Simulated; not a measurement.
A set of 12 reactions (group exchange), with CCSD(T)/CBS values in kJ/mol:

```tsv
reaction	ΔE
`[CH3][GeH2][SiH2]P` + `O=CO` → `[SiH3]P` + `[CH3][GeH2][O]C=O`	-24.9
`CCBO[SiH3]` + `C#CC` → `C#CCBCC` + `O[SiH3]`	135.5
`CO[SiH2]S[SiH2]O` + `C=C(C)F` → `CO[SiH2]S[SiH3]` + `C/C(F)=C\O`	199.6
`[CH3][GeH]([F])[SH]` + SiH₄ → `[CH3][GeH]([SiH3])[SH]` + H–F	51.3
`C[SiH2][SiH](O)O` + `C#C[SiH3]` → `O[SiH](O)C#C[SiH3]` + `C[SiH3]`	-60.1
`C=N[SiH2]F` + CH₄ → `C=N[SiH2]C` + H–F	147.0
`C=[CH][Sn]([F])([F])[F]` + `OC[SeH]` → `[F][Sn]([F])([F])[SeH]` + `C=CCO`	-93.2
`OC[TeH]` + `FC(F)F` → `FC(F)(F)[TeH]` + CH₃OH	34.5
`C[Se][Se][SiH3]` + `BN` → `NB[Se][SiH3]` + `C[SeH]`	-40.7
`O[Si](O)(F)[SeH]` + `CO/C=C/Cl` → `CO/C=C\[SeH]` + `O[Si](O)(F)Cl`	-70.8
`CBB([SiH3])Cl` + `C=CC` → `C=C(C)BC` + `[SiH3]BCl`	-28.6
`[SiH3]N[SiH2][SiH2]Cl` + `BC` → `CB[SiH2][SiH2]Cl` + `N[SiH3]`	57.7
```

Isolated molecules relaxed with PBE0-D4/def2-TZVP; ΔE leaves out vibrations. CCSD(T)/CBS adds triple-zeta CCSD(T) − MP2 to the extrapolated MP2 energy (def2 sets, frozen cores). This one scheme is used for every species. Double bonds are as drawn, so ΔE can hold a change between cis and trans. Functionals use def2-TZVPP. def2 core potentials past Kr. For Ge, Se, Sn, Te outer-core shells are correlated without core-valence functions, which leaves a few kJ/mol of doubt a bond. Scalar relativity is left out up to krypton. Each species was taken in one conformer, which may not be the lowest.

**Question.** Give the mean, mean absolute and largest difference (level minus CCSD(T)/CBS, kJ/mol) for: PBE-D4, ωB97X-V, ωB97M-V, B2PLYP, PBE, r2SCAN, HF/def2-TZVPP, MP2/def2-TZVPP, CCSD/def2-TZVPP, CCSD(T)/def2-TZVPP, HF/def2-QZVPP, MP2/def2-QZVPP, SCS-MP2/def2-QZVPP, HF/CBS(def2). (Estimate.)

**Answer.** Computed: 
```tsv
level	mean	mean absolute	largest
PBE-D4	-1.0	9.6	-20.2
ωB97X-V	0.6	4.4	14.2
ωB97M-V	0.4	3.1	11.5
B2PLYP	1.6	4.6	16.0
PBE	-0.8	8.6	-23.7
r2SCAN	-0.1	4.4	10.9
HF/def2-TZVPP	4.0	13.4	36.2
MP2/def2-TZVPP	-0.7	5.5	-9.6
CCSD/def2-TZVPP	0.3	3.8	7.7
CCSD(T)/def2-TZVPP	-0.3	3.2	7.3
HF/def2-QZVPP	4.3	14.2	38.6
MP2/def2-QZVPP	-0.5	4.4	8.7
SCS-MP2/def2-QZVPP	0.9	5.7	12.2
HF/CBS(def2)	4.3	14.3	39.0
```

The largest T1 diagnostic in the set is 0.016, for `O=CO` (customary mark 0.02).

CCSD(T)/CBS is a level of theory with its own doubt, and the functionals carry their triple-zeta basis error, so these figures describe this set and don't rank the functionals.

Wall-clock times of runs on species here (2 to 15 atoms): PBE-D4/def2-TZVPP single point (47 runs), 0.2 to 17 s each on 2 to 4 threads, plus one NVIDIA H100 GPU for 3 of the runs; wB97X-V/def2-TZVPP single point (47 runs), 0.4 to 44 s each on 2 to 4 threads, plus one NVIDIA H100 GPU for 3 of the runs; MP2/def2-QZVPP single point (33 runs), 2.5 s to 1.9 min each on 2 to 4 threads, plus one NVIDIA H100 GPU for 3 of the runs; PBE0-D4/def2-TZVP vibrational analysis (34 runs), 1.2 s to 4 min each on 2 to 4 threads, plus one NVIDIA H100 GPU for one of the runs. They ran on various AMD EPYC, Arm Neoverse and Intel Xeon processors (where recorded). Some hosts and some GPUs were shared, so the times are rough. The program was a development build.
